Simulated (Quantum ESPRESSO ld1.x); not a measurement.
Input file for ld1.x (Quantum ESPRESSO 7.5):

```
 &input
    atom='U',
    iswitch=1,
    rel=2,
    dft='PBESOL',
    config='[Rn] 5f2 7s2 7p1',
    rel_dist='energy',
    verbosity='high',
    lsmall=.true.,
    prefix='ld1',
    max_out_wfc=37,
    file_charge='ld1.rho',
 /
```

Command: `OMP_NUM_THREADS=1 ld1.x < ld1.in > ld1.out`

It prints (banner and zero overlaps left out):

```
     Program LD1 v.7.5 starts

     --------------------------- All-electron run ----------------------------

     dirac relativistic calculation

     atomic number is 92.00
     dft =PBESOL   lsd =0 sic =0 latt =0  beta=0.20 tr2=1.0E-14
     Exchange-correlation= PBESOL
                           (   1   4  10   8   0   0   0)
     mesh =2141 r(mesh) =  99.30654 a.u. xmin = -8.00 dx = 0.00800
     1 Ry =  13.60569312 eV, c = 137.03599908

     n l j   nl                  e(Ry)          e(Ha)          e(eV)
     Spin orbit split results
     1 0 0.5 1S 1( 2.00)   -8512.041567615   -4256.020783807-115812.2254191
     2 0 0.5 2S 1( 2.00)   -1590.524241435    -795.262120717 -21640.1847336
     2 1 0.5 2P 1( 2.00)   -1533.412914341    -766.706457170 -20863.1455434
     2 1 1.5 2P 1( 4.00)   -1252.075385599    -626.037692800 -17035.3534633
     3 0 0.5 3S 1( 2.00)    -402.264120079    -201.132060040  -5473.0821722
     3 1 0.5 3P 1( 2.00)    -376.385098027    -188.192549013  -5120.9801398
     3 1 1.5 3P 1( 4.00)    -311.564135070    -155.782067535  -4239.0460099
     4 0 0.5 4S 1( 2.00)    -103.259055257     -51.629527628  -1404.9110180
     4 1 0.5 4P 1( 2.00)     -91.620486248     -45.810243124  -1246.5602197
     4 1 1.5 4P 1( 4.00)     -74.713051612     -37.356525806  -1016.5228525
     3 2 1.5 3D 1( 4.00)    -270.718540480    -135.359270240  -3683.3133845
     3 2 2.5 3D 1( 6.00)    -257.572407426    -128.786203713  -3504.4511324
     5 0 0.5 5S 1( 2.00)     -23.766736273     -11.883368137   -323.3629203
     5 1 0.5 5P 1( 2.00)     -19.251571916      -9.625785958   -261.9309796
     5 1 1.5 5P 1( 4.00)     -15.239011051      -7.619505526   -207.3373079
     4 2 1.5 4D 1( 4.00)     -56.216989602     -28.108494801   -764.8711088
     4 2 2.5 4D 1( 6.00)     -53.109302805     -26.554651403   -722.5888759
     6 0 0.5 6S 1( 2.00)      -4.443479126      -2.221739563    -60.4566134
     5 2 1.5 5D 1( 4.00)      -8.639908952      -4.319954476   -117.5519498
     5 2 2.5 5D 1( 6.00)      -8.042923267      -4.021461634   -109.4295458
     4 3 2.5 4F 1( 6.00)     -28.800401532     -14.400200766   -391.8494251
     4 3 3.5 4F 1( 8.00)     -27.990734366     -13.995367183   -380.8333421
     6 1 0.5 6P 1( 2.00)      -3.103644366      -1.551822183    -42.2272328
     6 1 1.5 6P 1( 4.00)      -2.397517651      -1.198758826    -32.6198894
     5 3 2.5 5F 1( 2.00)      -1.224040825      -0.612020412    -16.6539238
     5 3 3.5 5F 1( 0.00)      -1.155001217      -0.577500608    -15.7145921
     7 0 0.5 7S 1( 2.00)      -0.858325246      -0.429162623    -11.6781099
     7 1 0.5 7P 1( 1.00)      -0.574248984      -0.287124492     -7.8130554
     7 1 1.5 7P 1( 0.00)      -0.480034982      -0.240017491     -6.5312087
     Averaged results
     1 0     1S 1( 2.00)   -8512.041567615   -4256.020783807-115812.2254191
     2 0     2S 1( 2.00)   -1590.524241435    -795.262120717 -21640.1847336
     2 1     2P 1( 6.00)   -1345.854561846    -672.927280923 -18311.2841567
     3 0     3S 1( 2.00)    -402.264120079    -201.132060040  -5473.0821722
     3 1     3P 1( 6.00)    -333.171122722    -166.585561361  -4533.0240532
     4 0     4S 1( 2.00)    -103.259055257     -51.629527628  -1404.9110180
     4 1     4P 1( 6.00)     -80.348863158     -40.174431579  -1093.2019749
     3 2     3D 1(10.00)    -262.830860647    -131.415430324  -3575.9960332
     5 0     5S 1( 2.00)     -23.766736273     -11.883368137   -323.3629203
     5 1     5P 1( 6.00)     -16.576531340      -8.288265670   -225.5351985
     4 2     4D 1(10.00)     -54.352377524     -27.176188762   -739.5017691
     6 0     6S 1( 2.00)      -4.443479126      -2.221739563    -60.4566134
     5 2     5D 1(10.00)      -8.281717541      -4.140858771   -112.6785074
     4 3     4F 1(14.00)     -28.337734580     -14.168867290   -385.5545205
     6 1     6P 1( 6.00)      -2.632893223      -1.316446611    -35.8223372
     5 3     5F 1( 2.00)      -1.184589620      -0.592294810    -16.1171628
     7 0     7S 1( 2.00)      -0.858325246      -0.429162623    -11.6781099
     7 1     7P 1( 1.00)      -0.511439650      -0.255719825     -6.9584909

     final scf error:  7.3E-15 reached in  39 iterations

     Etot =  -56151.167607 Ry,  -28075.583804 Ha, -763975.554963 eV

     Ekin =   68910.913523 Ry,   34455.456761 Ha,  937580.742215 eV
     Encl = -144969.992538 Ry,  -72484.996269 Ha,-1972417.230517 eV
     Eh   =   20850.168612 Ry,   10425.084306 Ha,  283680.995703 eV
     Exc  =    -942.257204 Ry,    -471.128602 Ha,  -12820.062364 eV

     normalization and overlap integrals

     s(1S/1S) =  1.000000  <r> =   0.0136  <r2> =    0.0003  r(max) =   0.0081
     LC norm =  0.87236344 + SC norm =  0.12763656 =  1.00000000
     s(2S/2S) =  1.000000  <r> =   0.0565  <r2> =    0.0039  r(max) =   0.0485
     LC norm =  0.96993411 + SC norm =  0.03006589 =  1.00000000
     s(2P/2P) =  1.000000  <r> =   0.0458  <r2> =    0.0027  r(max) =   0.0352
     LC norm =  0.96982505 + SC norm =  0.03017495 =  1.00000000
     s(2P/2P) =  1.000000  <r> =   0.0560  <r2> =    0.0038  r(max) =   0.0437
     LC norm =  0.97449792 + SC norm =  0.02550208 =  1.00000000
     s(3S/3S) =  1.000000  <r> =   0.1471  <r2> =    0.0249  r(max) =   0.1373
     LC norm =  0.98968485 + SC norm =  0.01031515 =  1.00000000
     s(3P/3P) =  1.000000  <r> =   0.1383  <r2> =    0.0224  r(max) =   0.1267
     LC norm =  0.98973567 + SC norm =  0.01026433 =  1.00000000
     s(3P/3P) =  1.000000  <r> =   0.1567  <r2> =    0.0285  r(max) =   0.1440
     LC norm =  0.99111037 + SC norm =  0.00888963 =  1.00000000
     s(4S/4S) =  1.000000  <r> =   0.3200  <r2> =    0.1157  r(max) =   0.3055
     LC norm =  0.99625830 + SC norm =  0.00374170 =  1.00000000
     s(4P/4P) =  1.000000  <r> =   0.3184  <r2> =    0.1155  r(max) =   0.3007
     LC norm =  0.99636130 + SC norm =  0.00363870 =  1.00000000
     s(4P/4P) =  1.000000  <r> =   0.3550  <r2> =    0.1431  r(max) =   0.3363
     LC norm =  0.99689261 + SC norm =  0.00310739 =  1.00000000
     s(3D/3D) =  1.000000  <r> =   0.1351  <r2> =    0.0214  r(max) =   0.1115
     LC norm =  0.99121616 + SC norm =  0.00878384 =  1.00000000
     s(3D/3D) =  1.000000  <r> =   0.1405  <r2> =    0.0230  r(max) =   0.1160
     LC norm =  0.99155978 + SC norm =  0.00844022 =  1.00000000
     s(5S/5S) =  1.000000  <r> =   0.6673  <r2> =    0.4978  r(max) =   0.6327
     LC norm =  0.99879683 + SC norm =  0.00120317 =  1.00000000
     s(5P/5P) =  1.000000  <r> =   0.6943  <r2> =    0.5414  r(max) =   0.6533
     LC norm =  0.99889186 + SC norm =  0.00110814 =  1.00000000
     s(5P/5P) =  1.000000  <r> =   0.7733  <r2> =    0.6711  r(max) =   0.7249
     LC norm =  0.99907302 + SC norm =  0.00092698 =  1.00000000
     s(4D/4D) =  1.000000  <r> =   0.3517  <r2> =    0.1426  r(max) =   0.3231
     LC norm =  0.99710109 + SC norm =  0.00289891 =  1.00000000
     s(4D/4D) =  1.000000  <r> =   0.3627  <r2> =    0.1514  r(max) =   0.3336
     LC norm =  0.99722963 + SC norm =  0.00277037 =  1.00000000
     s(6S/6S) =  1.000000  <r> =   1.4522  <r2> =    2.3515  r(max) =   1.3421
     LC norm =  0.99969673 + SC norm =  0.00030327 =  1.00000000
     s(5D/5D) =  1.000000  <r> =   0.8657  <r2> =    0.8509  r(max) =   0.7852
     LC norm =  0.99926371 + SC norm =  0.00073629 =  1.00000000
     s(5D/5D) =  1.000000  <r> =   0.8935  <r2> =    0.9063  r(max) =   0.8043
     LC norm =  0.99930316 + SC norm =  0.00069684 =  1.00000000
     s(4F/4F) =  1.000000  <r> =   0.3521  <r2> =    0.1453  r(max) =   0.2843
     LC norm =  0.99757112 + SC norm =  0.00242888 =  1.00000000
     s(4F/4F) =  1.000000  <r> =   0.3575  <r2> =    0.1496  r(max) =   0.2889
     LC norm =  0.99762362 + SC norm =  0.00237638 =  1.00000000
     s(6P/6P) =  1.000000  <r> =   1.6101  <r2> =    2.9052  r(max) =   1.4538
     LC norm =  0.99975348 + SC norm =  0.00024652 =  1.00000000
     s(6P/6P) =  1.000000  <r> =   1.8245  <r2> =    3.7334  r(max) =   1.6392
     LC norm =  0.99980610 + SC norm =  0.00019390 =  1.00000000
     s(5F/5F) =  1.000000  <r> =   1.3539  <r2> =    2.2145  r(max) =   1.0390
     LC norm =  0.99967406 + SC norm =  0.00032594 =  1.00000000
     s(5F/5F) =  1.000000  <r> =   1.3857  <r2> =    2.3244  r(max) =   1.0557
     LC norm =  0.99968705 + SC norm =  0.00031295 =  1.00000000
     s(7S/7S) =  1.000000  <r> =   3.4834  <r2> =   13.5098  r(max) =   3.1589
     LC norm =  0.99994516 + SC norm =  0.00005484 =  1.00000000
     s(7P/7P) =  1.000000  <r> =   4.1294  <r2> =   19.0362  r(max) =   3.7070
     LC norm =  0.99996128 + SC norm =  0.00003872 =  1.00000000
     s(7P/7P) =  1.000000  <r> =   4.6176  <r2> =   23.7987  r(max) =   4.1463
     LC norm =  0.99996808 + SC norm =  0.00003192 =  1.00000000

     LC charge = 90.25261804 + SC charge =  0.74738197 = 91.00000000

     ------------------------ End of All-electron run ------------------------
```

Run on one thread of a shared host, so times are rough (Intel(R) Xeon(R) Processor @ 2.60GHz): 0.83 s of CPU time, 1.7 s wall, 39 iterations on 2141 mesh points.
